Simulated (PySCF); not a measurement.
B(Cl)(H)(NHMe) (CH5BClN), SMILES N(C)BCl. Heavy atoms are numbered as in [BH:1]([Cl:2])[NH:4][CH3:5]. Hydrogens are named by the atom that carries them.

The structure is a stationary point at PBE-D3(BJ)/def2-SVP. The values are those of a single conformer.

Method: CAM-B3LYP/def2-TZVP (PySCF).

ESP charges are fitted to the potential on shells at 1.4 to 2.0 van der Waals radii. Atomic charges (e), one atom of each kind:

| atom | meta-Löwdin | IAO | ESP fit | Mulliken | Löwdin |
|---|---|---|---|---|---|
| B1 (BH) | 0.06 | 0.10 | 0.02 | 0.07 | -0.92 |
| Cl2 | -0.14 | -0.14 | -0.17 | ? | 0.48 |
| H on B1 | 0.00 | 0.00 | 0.01 | 0.00 | 0.05 |
| N4 (NH) | -0.29 | -0.39 | -0.19 | -0.24 | 0.12 |
| C5 (CH3) | -0.21 | -0.28 | -0.20 | ? | -0.30 |
| H on N4 | 0.24 | 0.27 | 0.24 | 0.22 | 0.20 |
| H on C5 | 0.11 | 0.14 | 0.08 | ? | 0.12 |

### Question
Fill in the missing entries. (An estimate is asked for; the answer gives what the named calculation found.)

### Answer

- Cl2, Mulliken: -0.20
- C5 (CH3), Mulliken: -0.25
- H on C5, Mulliken: 0.13

Computed Mayer and Wiberg (Löwdin basis) orders of the bonds:
```
bond    Mayer  Wiberg
------  -----  ------
B1–Cl2   1.21    2.08
B1–N4    1.45    1.83
N4–C5    0.90    1.31
```
